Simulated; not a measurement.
A set of 12 reactions (ligand exchange), with CCSD(T)/CBS values in kJ/mol:

```
                                                                                   reaction      ΔE
                                                         `C=NB[SeH]` + H–F → `C=NBF` + H₂Se   -52.6
                       `B[SiH](F)I` + `[SiH3]N[SiH2]Cl` → `BN([SiH3])[SiH2]Cl` + `F[SiH2]I`  -130.9
                               `[OH][Ga]([Br])[Br]` + `CNC` → `C[N](C)[Ga]([Br])[Br]` + H₂O    -2.9
                                                        `ClC[TeH]` + PH₃ → `P[TeH]` + `CCl`   -77.4
`[NH2][Al]([OH])[CH2][SiH3]` + `OB(O)[SiH3]` → `OB([SiH3])O[SiH3]` + `[CH3][Al]([NH2])[OH]`   -89.7
                                                   `C=N[SiH2]Cl` + H₂S → `C=N[SiH2]S` + HCl    48.2
                                               `[CH3][Mg][Br]` + HCl → `[Cl][Mg][Br]` + CH₄  -208.4
                                                         `CS[Si]O` + NH₃ → `N[Si]O` + CH₃SH     5.4
                                   `F[Si](F)(F)[SiH2]Cl` + H₂S → `S[SiH2]Cl` + `F[SiH](F)F`   -81.1
                          `COC[SiH2]O` + `F[Si](S)(Cl)Cl` → `O[SiH2]S[Si](F)(Cl)Cl` + `COC`   -95.4
                                 `CO[Si](O)([SiH3])Cl` + HCl → `CO[Si]([SiH3])(Cl)Cl` + H₂O    -0.1
                `C=N[SiH2]N[SiH3]` + `O[Si](O)(F)Cl` → `O[Si](F)(Cl)O[SiH3]` + `C=N[SiH2]N`   -48.4
```

Isolated molecules relaxed with PBE0-D4/def2-TZVP; ΔE leaves out vibrations. CBS: MP2 limit from def2 TZ/QZ plus the TZ coupled-cluster correction, frozen cores. Small cases extrapolate CCSD(T) itself. DFT in def2-TZVPP. B3LYP here is the variant with VWN-RPA as its local correlation; programs differ in this. def2 core potentials past Kr. For Br, Ga, I, Mg, Se, Te outer-core shells are correlated without core-valence functions, which leaves a few kJ/mol of doubt a bond. Scalar relativity is left out up to krypton. Each species was taken in one conformer, which may not be the lowest. Close contacts that the SMILES don't draw, and that count in the energies: I···B 2.62 Å in `B[SiH](F)I`.

Task: Give the mean, mean absolute and largest difference (level minus CCSD(T)/CBS, kJ/mol) for: PBE0-D4, B3LYP-D4, ωB97X-V, PBE, B3LYP, HF/def2-TZVPP, MP2/def2-TZVPP, SCS-MP2/def2-TZVPP, CCSD/def2-TZVPP, CCSD(T)/def2-TZVPP, MP2/def2-QZVPP, SCS-MP2/def2-QZVPP, HF/CBS(def2), CCSD/CBS(def2). (An estimate is asked.)

Result: The calculation gave: 
```json
{"level": "PBE0-D4", "mean": "3.0", "mean absolute": "5.8", "largest": "14.9"}
{"level": "B3LYP-D4", "mean": "-0.2", "mean absolute": "4.0", "largest": "-10.8"}
{"level": "ωB97X-V", "mean": "0.1", "mean absolute": "4.5", "largest": "13.6"}
{"level": "PBE", "mean": "6.8", "mean absolute": "8.8", "largest": "27.1"}
{"level": "B3LYP", "mean": "0.4", "mean absolute": "7.2", "largest": "23.5"}
{"level": "HF/def2-TZVPP", "mean": "-9.0", "mean absolute": "17.8", "largest": "-35.2"}
{"level": "MP2/def2-TZVPP", "mean": "-1.2", "mean absolute": "2.4", "largest": "-9.9"}
{"level": "SCS-MP2/def2-TZVPP", "mean": "-1.9", "mean absolute": "4.6", "largest": "-11.0"}
{"level": "CCSD/def2-TZVPP", "mean": "-0.4", "mean absolute": "4.4", "largest": "-10.0"}
{"level": "CCSD(T)/def2-TZVPP", "mean": "1.0", "mean absolute": "2.9", "largest": "6.2"}
{"level": "MP2/def2-QZVPP", "mean": "-1.9", "mean absolute": "3.3", "largest": "-10.8"}
{"level": "SCS-MP2/def2-QZVPP", "mean": "-2.7", "mean absolute": "4.2", "largest": "-10.3"}
{"level": "HF/CBS(def2)", "mean": "-9.7", "mean absolute": "18.6", "largest": "-36.0"}
{"level": "CCSD/CBS(def2)", "mean": "-1.4", "mean absolute": "2.6", "largest": "-5.4"}
```

The largest T1 diagnostic in the set is 0.014, for `CS[Si]O` (customary mark 0.02).

CCSD(T)/CBS is a level of theory with its own doubt, and the functionals carry their triple-zeta basis error, so these figures describe this set and don't rank the functionals.

Wall-clock times of runs on species here (2 to 13 atoms): PBE0-D4/def2-TZVPP single point (44 runs), 0.15 to 19 s each on 2 to 4 threads, plus one NVIDIA H100 GPU for 4 of the runs; B3LYP-D4/def2-TZVPP single point (44 runs), 0.25 to 32 s each on 2 to 4 threads, plus one NVIDIA H100 GPU for 4 of the runs; CCSD(T)/def2-QZVPP single point (14 runs), 0.75 to 31 s each on 2 to 4 threads, plus one NVIDIA H100 GPU for 4 of the runs; CCSD(T)/def2-TZVPP single point (44 runs), 0.25 s to 4.3 min each on 2 to 4 threads, plus one NVIDIA H100 GPU for 8 of the runs; PBE0-D4/def2-TZVP relaxation (44 runs), 0.6 s to 1.9 min each on 2 to 4 threads, plus one NVIDIA H100 GPU for 6 of the runs; PBE0-D4/def2-TZVP vibrational analysis (36 runs), 0.8 s to 3.5 min each on 2 to 4 threads, plus one NVIDIA H100 GPU for one of the runs. They ran on various AMD EPYC, Arm Neoverse and Intel Xeon processors (where recorded). Some hosts and some GPUs were shared, and the program was a development build.
